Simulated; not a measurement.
Reactions of CH$_{4}$BrIn (`[CH3][InH][Br]`).

Isolated molecules relaxed with PBE0-D4/def2-TZVP; ΔE leaves out vibrations. CBS: MP2 limit from def2 TZ/QZ plus the TZ coupled-cluster correction, frozen cores. This one scheme is used for every species. def2 core potentials past Kr. For Br, In outer-core shells are correlated without core-valence functions, which leaves a few kJ/mol of doubt a bond. Scalar relativity is left out up to krypton. Each species was taken in one conformer, which may not be the lowest.

(1) Order these by ΔE at CCSD(T)/CBS, lowest first. (Estimate.)
A. `[CH3][InH][Br]` + `O[SiH2][SiH2]O[SiH3]` → `[SiH3][O][InH][Br]` + `C[SiH2][SiH2]O`
B. `[CH3][InH][Br]` + NH₃ → `[NH2][InH][Br]` + CH₄
C. `[CH3][InH][Br]` + `CBC(C)N` → `[NH2][InH][Br]` + `CBC(C)C`
D. `[CH3][InH][Br]` + HBr → `[Br][InH][Br]` + CH₄

Largest T1 diagnostic: 0.013, for `[SiH3][O][InH][Br]`.

Answers

(1) D (-1.59 eV), C (-0.60 eV), B (-0.35 eV), A (+0.36 eV).

Wall times of runs on species here: PBE0-D4/def2-TZVP vibrational analysis (10 runs), 1.7 s to 4.8 min each. They ran on 2 to 4 threads of various AMD EPYC and Arm Neoverse processors (where recorded), plus one NVIDIA H100 GPU for one of the runs. Some shared hosts and GPUs; development build.
